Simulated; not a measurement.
Computed with an electronic-structure code on PBE0-D4/def2-TZVP structures; ΔE is electronic, products minus reactants. CCSD(T)/CBS is the MP2 limit (def2-TZVPP, def2-QZVPP) plus CCSD(T) − MP2 in def2-TZVPP, frozen cores. This one scheme is used for every species. DFT in def2-TZVPP. B3LYP here is the variant with VWN-RPA as its local correlation; programs differ in this. def2 core potentials past Kr. For Ga, Te outer-core shells are correlated without core-valence functions, which leaves a few kJ/mol of doubt a bond. Scalar relativity is left out up to krypton. Each species was taken in one conformer, which may not be the lowest.

`C[B]([GaH2])[TeH]` + NH₃ → `CB(N)[TeH]` + `[GaH3]`  (cleavage of the B–Ga bond)

**Question.** Is it downhill or uphill in electronic energy at CCSD(T)/CBS, and by how much? (Estimate.)

**Answer.** The calculation gave: Downhill: ΔE = -1.16 eV.

**Question.** What do these levels give: PBE-D4, r2SCAN-D4, B3LYP-D4, ωB97X-V, ωB97M-V, B2PLYP, PBE, B3LYP, CCSD/def2-TZVPP, CCSD(T)/def2-TZVPP, HF/def2-QZVPP, CCSD/CBS(def2)? (Estimate.)

**Answer.** The calculation gave: PBE-D4 -1.14, r2SCAN-D4 -1.23, B3LYP-D4 -1.27, ωB97X-V -1.32, ωB97M-V -1.34, B2PLYP -1.29, PBE -1.16, B3LYP -1.30, CCSD/def2-TZVPP -1.25, CCSD(T)/def2-TZVPP -1.21, HF/def2-QZVPP -1.49, CCSD/CBS(def2) -1.20 eV.

Largest T1 diagnostic among the species: 0.014.

The D4 term adds +0.04 eV with B3LYP and +0.02 eV with PBE0; it sums over pairs of atoms, weighted by their polarisabilities, and B3LYP, whose exchange is more repulsive, gets the larger term. From PBE to PBE0 (25 % exact exchange), in def2-TZVPP and without D4, ΔE moves by −0.07 eV.

Wall-clock times of runs on species here (4 to 10 atoms): PBE0-D4/def2-TZVPP single point (4 runs), 0.46 to 4.2 s each; B97M-V/def2-TZVPP single point (3 runs), 1.2 to 12 s each; PBE0-D4/def2-TZVP relaxation (4 runs), 2.3 s to 2.7 min each; CCSD(T)/def2-TZVPP single point (4 runs), 1.6 s to 4.9 min each. They ran on 2 to 4 threads of various AMD EPYC, Arm Neoverse and Intel Xeon processors (where recorded). Some hosts were shared with other jobs. The program was a development build.
